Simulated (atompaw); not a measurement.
Building the PAW (atompaw) potential for Os (Z = 76) (PBE, scalar-relativistic).

atompaw 4.2.0.5 input, output lines left out:

```
Os 76
GGA-PBE scalarrelativistic loggrid 2001 logderivrange -3 5 201
6 6 5 4 0 0
6 0 1.5
6 1 0
5 2 6
0 0 0
c
c
c
c
c
v
c
c
c
c
v
c
c
v
c
2
3.00 2.35 2.10 1.90
y
2.55
n
y
2.65
n
y
0.65
n
modrrkj vanderbiltortho sinc
3 1 troulliermartins
2.20
3.00
3.00
3.00
3.00
1.55
```

Problem. Does this generation succeed?

Solution. No. atompaw 4.2.0.5 stopped with "atompaw: The overlap operator has at least one negative eigenvalue!": the overlap operator built from these waves and projectors is not positive definite.

The atompaw run behind this lasted 9.6 s of wall time on one thread (processor not recorded).
